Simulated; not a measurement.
Reactions of C$_{2}$HAlCl$_{2}$ (`C#[C][Al]([Cl])[Cl]`).

Calculated with an electronic-structure code (gas phase, PBE0-D4/def2-TZVP geometries, no zero-point term in ΔE). CCSD(T)/CBS adds triple-zeta CCSD(T) − MP2 to the extrapolated MP2 energy (def2 sets, frozen cores). This one scheme is used for every species, atoms too. Functionals use def2-TZVPP. Open shells (•) are unrestricted, without spin–orbit coupling. Spin–orbit coupling would lower the free atoms: a little for Al, C, Cl. Elements past krypton have def2 core potentials. Bonds to Se, Sn are less sure, by a few kJ/mol each and by 10 to 20 or more in all where they break to atoms, as the def2 sets lack core-valence functions. Scalar relativity is left out up to krypton. Each species was taken in one conformer, which may not be the lowest.

```
                                                                         reaction  CCSD/CBS(def2) (eV)  ωB97M-V (eV)
                      `C#[C][Al]([Cl])[Cl]` + NH₃ → `[NH2][Al]([Cl])[Cl]` + `C#C`                -0.37         -0.37
                 `C#[C][Al]([Cl])[Cl]` + `C[SeH]` → `C[Se][Al]([Cl])[Cl]` + `C#C`                -0.59         -0.57
                     `C#[C][Al]([Cl])[Cl]` + CH₃OH → `C[O][Al]([Cl])[Cl]` + `C#C`                -0.76         -0.75
                       `C#[C][Al]([Cl])[Cl]` + HCl → `[Cl][Al]([Cl])[Cl]` + `C#C`                -0.99         -0.98
                                  `C#[C][Al]([Cl])[Cl]` → Al• + 2 C• + 2 Cl• + H•                24.81         25.43
                         `C#[C][Al]([Cl])[Cl]` + H–F → `C#[C][Al]([F])[Cl]` + HCl                -0.22         -0.23
`C#[C][Al]([Cl])[Cl]` + `[NH2][SnH2][OH]` → `C#C[O][SnH2][NH2]` + `[Cl][AlH][Cl]`                 1.25          1.10
                 `C#[C][Al]([Cl])[Cl]` + `CC(O)O` → `C#COC(C)O` + `[Cl][AlH][Cl]`                 1.62          1.48
                `C#[C][Al]([Cl])[Cl]` + `N=C=O` → `O=C=[N][Al]([Cl])[Cl]` + `C#C`                -0.83         -0.80
                `C#[C][Al]([Cl])[Cl]` + `CCNC` → `CC[N](C)[Al]([Cl])[Cl]` + `C#C`                -0.32         -0.33
```

(1) Give the CCSD(T)/CBS values in the same order. (Estimate.)

Largest T1 diagnostic: 0.018, for Al•.

Results:

(1) Computed: -0.35, -0.60, -0.74, -0.97, 25.37, -0.21, 1.25, 1.62, -0.80, -0.33 eV.

Wall times of runs on species here (2 to 15 atoms): PBE0-D4/def2-TZVPP single point (21 runs), 0.15 to 8.5 s each on 2 to 4 threads, plus one NVIDIA H100 GPU for one of the runs; wB97M-V/def2-TZVPP single point (21 runs), 0.55 to 15 s each on 2 to 4 threads, plus one NVIDIA H100 GPU for one of the runs; PBE0-D4/def2-TZVP relaxation (21 runs), 0.65 to 95 s each on 2 to 4 threads, plus one NVIDIA H100 GPU for one of the runs; PBE0-D4/def2-TZVP vibrational analysis (19 runs), 1.2 s to 6.3 min each on 2 to 4 threads. They ran on various AMD EPYC and Arm Neoverse processors (where recorded). Some hosts and some GPUs were shared, so the times are rough. The program was a development build.
